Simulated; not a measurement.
The numbers below are computed, except where a source is named.
The nuclear charge of the californium ion Cf2+ is varied continuously with 96 electrons held in [Rn] 5f10. Code: a radial shooting solver on a logarithmic mesh with Libxc functionals. Model: scalar-relativistic Kohn-Sham, PBEsol, spin-polarised, spherical densities, point nucleus; open shells are filled with parallel spins first (spin-orbit coupling, left out, can overturn this in heavy ions). By the Hellmann-Feynman theorem dE/dZ = E(electron-nucleus)/Z, the electronic potential at the nucleus. The scalar-relativistic energy here is not variational (the density holds large components alone), so the two differ by a part that grows with Z.

| Z | E (hartree) | E(electron-nucleus)/Z (hartree) | HOMO | e(HOMO) (eV) | <r> HOMO (bohr) |
|---|---|---|---|---|---|
| 97.5 | -32501.5041 | -854.519 | 5f | -10.346 | 1.267 |
| 97.75 | -32718.9413 | -858.447 | 5f | -13.631 | 1.229 |
| 98 | -32937.4011 | -862.388 | 5f | -17.105 | 1.197 |
| 98.25 | -33156.8873 | -866.342 | 5f | -20.749 | 1.169 |
| 98.5 | -33377.4038 | -870.310 | 5f | -24.549 | 1.144 |
| 98.75 | -33598.9547 | -874.293 | 5f | -28.495 | 1.121 |
| 99 | -33821.5443 | -878.291 | 5f | -32.579 | 1.100 |

The central difference of E at Z = 98 is -875.892 hartree, to compare with the third column; the second derivative is -16.4 hartree.

Time and hardware: 7 timed runs behind this needed 0.48 to 0.73 s of wall time each (median 0.64 s), on one thread (processor not recorded).
